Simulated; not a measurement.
Frontier orbitals of C6H14FIn (`C[CH](C)[In]([F])[CH](C)C`).

The species carries charge 0 and has multiplicity 1. Correlated methods include outer-core shells of In, which these sets cover unevenly. In takes the def2 core potential. The geometry is a stationary point of PBE0-D4/def2-TZVP. It is one conformer, not always the lowest. Basis def2-TZVPP.

Orbital energies of one run (eV). Highest occupied ones, from the top: -5.61, -6.76, -7.23, -7.32, -8.22, -8.23, -8.34, -8.36, -8.87, -9.29, -9.34, -9.85, -9.91, -10.66. Empty: -1.78, -1.32, -0.24, 0.38, 0.74, 1.14.

Question: Which functional gave them?
A. LC-ωPBE
B. PBE0
C. ωB97M-V
D. PBE

Answer: D. HOMO energies: PBE -5.61, LC-ωPBE -9.18, ωB97M-V -8.74, PBE0 -6.68 eV.

LC-ωPBE has ω = 0.4 bohr⁻¹.

Wall-clock time of a run on this molecule: PBE0-D4/def2-TZVP relaxation, 1.9 min. It ran on one NVIDIA H100 GPU, with 4 threads of AMD EPYC 7R13. Shared host and GPU; development build.
